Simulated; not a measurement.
Consider the redistribution: `N#C[SiH2]C#N` + `BOC` → `C[SiH2]C#N` + `BOC#N`.

Gas-phase electronic energies from the program, PBE0-D4/def2-TZVP geometries. CBS: MP2 limit from def2 TZ/QZ plus the TZ coupled-cluster correction, frozen cores. DFT in def2-TZVPP.

```json
{"species": "`N#C[SiH2]C#N`", "r2SCANh-D4 energy (Eh)": "-476.31714"}
{"species": "`BOC`", "r2SCANh-D4 energy (Eh)": "-141.17072"}
{"species": "`C[SiH2]C#N`", "r2SCANh-D4 energy (Eh)": "-423.41021"}
{"species": "`BOC#N`", "r2SCANh-D4 energy (Eh)": "-194.07020"}
```

(1) Work out ΔE.

Largest T1 diagnostic among the species: 0.016.

## Answers

(1) ΔE = (-423.41021) + (-194.07020) − (-476.31714) − (-141.17072) = 0.00745 Eh = +19.6 kJ/mol. CCSD(T)/CBS gives +34.7 kJ/mol.

In def2-TZVPP, CCSD(T) changes the Hartree–Fock value by +5.0 kJ/mol (the triples alone add +0.5 kJ/mol) and MP2 changes it by +4.5 kJ/mol. Leaving LDA and LC-ωPBE aside and taking each functional with its dispersion term where it has one, the values, not all of them listed here, spread over 14.1 kJ/mol, from PBE0-D4 to B2PLYP. LDA lies −8.5 kJ/mol from PBE without D4.

Wall-clock times of runs on species here (6 to 9 atoms): LC-wPBE/def2-TZVPP single point (3 runs), 0.95 to 1.6 s each; PBE0-D4/def2-TZVP vibrational analysis (4 runs), 28 to 89 s each. They ran on 2 to 4 threads of AMD EPYC 7R13 or Arm Neoverse V1. The hosts were shared with other jobs. The program was a development build.
